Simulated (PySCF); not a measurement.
# Calculated NMR data

Level of theory: couplings computed with B3LYP/pcJ-1, shieldings: GIAO PBE0/pcSseg-1, coordinates at the GFN2-xTB level, in PySCF 2.14.0 with density-fitted response routines (non-relativistic Hamiltonian, no solvent model, one conformer, equivalent nuclei averaged).

Shifts are taken against calculated references (same method and geometry level): $^{1}$H (31.72 ppm), $^{13}$C (186.93 ppm) against TMS. Multiplet labels drop J under 1 Hz and among equivalent protons, and merge close values. Unscaled 3J(H,H) run several per cent high. Where no couplings were computed, multiplicities follow the n + 1 count of equivalent neighbours, and m marks all less simple cases (inequivalent or close neighbours, rings, F or P nearby). Shifts are as computed. Against solution values, carbons near 30 ppm lie about +3 ppm off and those near 130 ppm about +5 ppm; carbons on Cl a further +6 ppm. Of 1211 compounds with measured shifts, 218 miss one by over three times the rms of a fit or turn the order of signals round; such compounds aren't used in these exercises. Carbons bonded to Cl come out too deshielded.

**1.** `c1c(Cl)ccc(C)c1`, C7H7Cl. $^{1}$H NMR (400 MHz, computed): δ 7.52 (m, 2H), 7.42 (m, 2H), 2.45 (s, 3H). $^{13}$C{$^{1}$H} NMR (computed): δ 142.8, 141.5, 135.5, 134.8, 23.4.

**2.** `InChI=1S/C3H4O2/c1-2-5-3-4/h2-3H,1H2`. $^{1}$H NMR (400 MHz, computed): δ 8.03 (dd, J = 1.8, 1.1 Hz, 1H), 8.02 (ddd, J = 15.3, 7.7, 1.1 Hz, 1H), 5.27 (m, 1H), 5.04 (m, 1H). $^{13}$C{$^{1}$H} NMR (computed): δ 161.6, 147.9, 104.3.

**3.** `O=C1COC1`, C3H4O2. $^{1}$H NMR (400 MHz, computed): δ 5.54 (s, 4H). $^{13}$C{$^{1}$H} NMR (computed): δ 210.3 (C), 94.8 (CH2).

Wall-clock times: PBE0/pcSseg-1 NMR shielding (3 runs, 9 to 15 atoms), 4.9 to 82 s each; B3LYP/pcJ-1 indirect spin-spin coupling (2 runs, 9 atoms), 20 to 30 s each. They ran on one thread (processor not recorded). This isn't a like-for-like benchmark.
